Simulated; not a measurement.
C2H8O2Si can be A, `OCC[SiH2]O`, or B, `CO[SiH2]OC`.

Isolated molecules relaxed with PBE0-D4/def2-TZVP; ΔE leaves out vibrations. CCSD(T)/CBS adds triple-zeta CCSD(T) − MP2 to the extrapolated MP2 energy (def2 sets, frozen cores). DFT in def2-TZVPP. B3LYP here is the variant with VWN-RPA as its local correlation; programs differ in this. One conformer a species, not always the lowest.

(1) Which is lower in electronic energy at CCSD(T)/CBS, and by how much? (An estimate is asked.)

(2) Give E(B) − E(A) in kcal/mol with PBE-D4, B3LYP, PBE0-D4, MP2/def2-TZVPP, ωB97M-V, r2SCAN-D4, B2PLYP. (Best estimate.)

Largest T1 diagnostic: 0.011.

Answers

(1) The program gave: B, by 8.7 kcal/mol.

(2) The program gave: PBE-D4 -7.3, B3LYP -12.2, PBE0-D4 -7.6, MP2/def2-TZVPP -8.5, ωB97M-V -9.0, r2SCAN-D4 -9.2, B2PLYP -11.3. None reverses the order clearly.

The D4 term adds +0.7 kcal/mol with B3LYP and +0.3 kcal/mol with PBE0; it sums over pairs of atoms, weighted by their polarisabilities, and B3LYP, whose exchange is more repulsive, gets the larger term. In def2-TZVPP, CCSD(T) changes the Hartree–Fock value by +6.9 kcal/mol (the triples alone add +0.7 kcal/mol) and MP2 changes it by +7.6 kcal/mol.

Wall-clock times of runs on species here (13 atoms): PBE-D4/def2-TZVPP single point (2 runs), 2.8 to 2.9 s each; PBE0-D4/def2-TZVP vibrational analysis, 3.4 min. They ran on 4 threads of Arm Neoverse V2 or Intel Xeon Platinum 8259CL. The hosts were shared, and the program was a development build.
